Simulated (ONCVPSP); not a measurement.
## Building the ONCV potential for Ru (LDA (Perdew-Wang 92), scalar-relativistic).

ONCVPSP 4.0.1 input, shortened (lines: element, Z, core and valence counts, functional; n l f; lmax; l rc ep ncon nbas qcut; lloc lpopt rc5 dvloc0; l nproj debl; icmod fcfact rcfact), LDA (Perdew-Wang 92), scalar-relativistic:

```
  Ru 44.00    6    3  -001012      upf
    1    0    2.00
    2    0    2.00
    2    1    6.00
    3    0    2.00
    3    1    6.00
    3    2   10.00
    4    0    2.00
    4    1    6.00
    4    2    6.00
    2
    0    0.45    0.00    4    9   14.60
    1    1.25    0.00    4    8    7.00
    2    1.70    0.00    5    9    9.20
    4    5    0.35    0.00
    0    2    3.70
    1    2    3.00
    2    2    3.10
    3    4.50    1.40
```

All-electron outer shells of the reference configuration (LDA (PZ), scalar-relativistic, ld1.x):

| shell | level (eV) | outermost node (bohr) | outermost maximum (bohr) |
| --- | --- | --- | --- |
| 4s | -96.60 | 0.48 | 0.91 |
| 4p | -66.55 | 0.49 | 0.98 |
| 4d | -24.38 | 0.48 | 1.20 |

Does this generation succeed?

No. ONCVPSP 4.0.1 stopped with "oncvpsp: lschvkbb ERROR 1 0 100": the bound-state solver with the separable projectors failed. The 4s radius of 0.45 bohr lies inside the outermost node of the all-electron wave at 0.48 bohr.

Timing: the ONCVPSP run behind this lasted 2.4 s of wall time on one thread (processor not recorded).
